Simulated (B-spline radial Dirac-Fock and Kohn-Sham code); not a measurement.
**No²³⁺: M5-N45N45 lines in intermediate coupling**

System: the No²³⁺ ion in the configuration 1s2 2s2 2p6 3s2 3p6 3d10 4s2 4p6 4d10 4f14 5s2 5p6 5d10 6s1.

Input file task.json (cfg lists n, l and occupation; rrms is the nuclear radius in fm):

```json
{"items": [{
  "Z": 102,
  "q": 23,
  "cfg": [[1, 0, 2], [2, 0, 2], [2, 1, 6], [3, 0, 2], [3, 1, 6], [3, 2, 10], [4, 0, 2], [4, 1, 6], [4, 2, 10], [4, 3, 14], [5, 0, 2], [5, 1, 6], [5, 2, 10], [6, 0, 1]],
  "A": 259,
  "rrms": 5.8989,
  "do": ["binding", "quiet", "double"]
}]}
```

Run with: `python xray_run.py task.json out`

The computed values come from a radial finite-basis atomic code: Dirac-Fock (average of configuration) total-energy differences with a finite nucleus, the Breit interaction including its frequency dependence, and self-energy and vacuum-polarisation corrections. The two-hole levels come from diagonalising the Coulomb interaction among the jj configurations; intensities are independent-particle Coulomb rates. Kinetic energies are from the vacuum level. Electron correlation is not included. Open outer shells are spectators and are not coupled to the holes.

```
kinetic energy (eV)  J  leading jj holes (weight)  leading LS term (weight)
             1807.0  0                N4N4 (1.00)                ³P0 (0.54)
             1820.8  2                N4N4 (1.00)                ³F2 (0.63)
             1890.1  4                N4N5 (1.00)                ¹G4 (0.84)
             1891.0  1                N4N5 (1.00)                ³P1 (1.00)
             1893.4  2                N4N5 (1.00)                ³P2 (0.51)
             1898.9  3                N4N5 (1.00)                ³F3 (1.00)
             1956.0  0                N5N5 (1.00)                ¹S0 (0.54)
             1967.7  2                N5N5 (1.00)                ¹D2 (0.48)
             1972.5  4                N5N5 (1.00)                ³F4 (0.84)
```

The intensity is shared as follows: 1972.5 eV 26.7 %, 1890.1 eV 21.4 %, 1967.7 eV 18.9 %, 1898.9 eV 10.4 %, 1893.4 eV 10.0 %, 1891.0 eV 6.4 %, 1956.0 eV 5.6 %, 1820.8 eV 0.5 %, 1807.0 eV 0.2 %.

The strongest line, by its leading LS label ³F4, lies at 1972.5 eV. The mean weight of the leading component is 1.00 in jj and 0.71 in LS coupling, so jj labels describe these levels better.
